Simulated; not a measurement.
The numbers below are computed, except where a source is named.
Q: These are the eigenvalues of the occupied orbitals of an atom or ion with whole-number occupations (eV). Level of theory: Dirac Kohn-Sham, exchange-only PBE, spin-unpolarised, spherical densities, finite nucleus; Fermi nuclear charge, rms radius of each element as measured or else 0.836 A^(1/3) + 0.57 fm (a radial shooting solver on a logarithmic mesh with Libxc functionals).

| orbital | eigenvalue |
|---|---|
| 1s1/2 | -161151.0 |
| 2s1/2 | -31810.78 |
| 2p1/2 | -30890.41 |
| 2p3/2 | -23318.83 |
| 3s1/2 | -8412.010 |
| 3p1/2 | -7973.546 |
| 3p3/2 | -6170.151 |
| 3d3/2 | -5482.650 |
| 3d5/2 | -5150.710 |
| 4s1/2 | -2359.377 |
| 4p1/2 | -2150.457 |
| 4p3/2 | -1650.264 |
| 4d3/2 | -1322.715 |
| 4d5/2 | -1236.793 |
| 4f5/2 | -805.4102 |
| 4f7/2 | -780.8682 |
| 5s1/2 | -621.0493 |
| 5p1/2 | -531.5808 |
| 5p3/2 | -396.0523 |
| 5d3/2 | -265.2916 |
| 5d5/2 | -245.4598 |
| 6s1/2 | -153.5199 |
| 6p1/2 | -124.1399 |
| 6p3/2 | -98.8879 |
| 5f5/2 | -96.9038 |
| 5f7/2 | -93.3914 |

Which element is it, and in what charge state? The configuration may be excited. Open shells, if any, fill j = l - 1/2 first.

A: Z = 105, dubnium, charge +6: Db6+ in [Rn] 5f13. The list shows which subshells hold electrons but not how many an open one holds; the 1s level, -5922.2 hartree, gives Z - s = 108.8 by -(Z - s)^2/2, which with screening and relativity narrows Z to a few neighbours, and the depths of the outer levels then fix element, charge and occupations together.

Cost: the calculation behind this needed 0.2 s on one thread (processor not recorded).
